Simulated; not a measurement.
Born–Oppenheimer molecular dynamics of CH6BOSi (10 atoms, charge 1, multiplicity 1). It starts at the highest image of a converged band, a first-order saddle point between two minima.

Theory: RKS r2SCAN-D4/6-31G.

```yaml
ensemble: NVE (velocity Verlet)
time_step: 0.5 fs
steps_asked: 181
starting_velocities_drawn_for: 300 K
seed: 8111
```

First frame:

```xyz
10
Properties=species:S:1:pos:R:3
C -0.823 1.615 -0.948
O -0.507 0.396 -1.067
B 0.381 -0.639 -0.584
Si 0.201 -1.352 1.207
H -1.647 1.977 -1.558
H -0.273 2.264 -0.262
H 1.224 -0.971 -1.348
H 1.158 -2.400 1.635
H -0.845 -0.831 2.128
H 1.131 -0.059 0.796
```

Question: What does the run give?

Answer: The run went to its last step.

```json
{"steps done": "181", "time covered": "90.5 fs", "mean temperature over the second half": "386 K", "spread of the potential energy over the second half": "4.1 meV per atom", "mean potential energy of the second half above the start": "-8.8 meV per atom"}
```

The conserved energy stayed within 0.13 meV per atom of its start (net change 0.087 meV per atom), so the integration is sound. A run of 0.09 ps of so small a system gives no equilibrium averages. The orbitals stay closed-shell, which can raise the energy where a bond breaks towards radicals; this wasn't checked here. Limits of this set-up: no polarisation functions, the dipole of an ion depends on the origin.

Question: What happens to the structure?

Answer: The step under study would form B3–H10 and break Si4–H10. These pairs go: B3–H10 1.67 → 2.83 Å, Si4–H10 1.64 → 1.50 Å. In the last frame they stand as before the step (other bonds may differ from the relaxed reactants and products). It ends as one piece, CH6BOSi (total charge +1). Pairs count as bonded within 1.25 times the sum of covalent radii (0.12 Å more for H–H). The details hang on the random start.

Question: How do temperature and energy run in time?

Answer: 
| time (fs) | T (K) | potential energy less start (eV) | conserved less start (meV/atom) |
| --- | --- | --- | --- |
| 0.0 | 300 | 0.000 | 0.00 |
| 4.5 | 150 | 0.156 | 0.08 |
| 9.0 | 139 | 0.168 | 0.10 |
| 13.5 | 159 | 0.147 | 0.12 |
| 18.0 | 131 | 0.176 | 0.13 |
| 22.5 | 223 | 0.080 | 0.05 |
| 27.0 | 130 | 0.177 | 0.09 |
| 31.5 | 213 | 0.090 | 0.05 |
| 36.0 | 255 | 0.048 | 0.07 |
| 40.5 | 297 | 0.004 | 0.12 |
| 45.0 | 376 | -0.078 | 0.10 |
| 49.5 | 308 | -0.007 | 0.12 |
| 54.0 | 427 | -0.131 | 0.05 |
| 58.5 | 383 | -0.085 | 0.07 |
| 63.0 | 337 | -0.037 | 0.10 |
| 67.5 | 409 | -0.112 | 0.08 |
| 72.0 | 357 | -0.058 | 0.12 |
| 76.5 | 421 | -0.124 | 0.08 |
| 81.0 | 392 | -0.094 | 0.09 |
| 85.5 | 445 | -0.149 | 0.06 |
| 90.0 | 395 | -0.098 | 0.09 |

Time of the run: 11 min on 1 thread of Arm Neoverse V2, with other jobs on the host, peak memory 0.12 GiB.
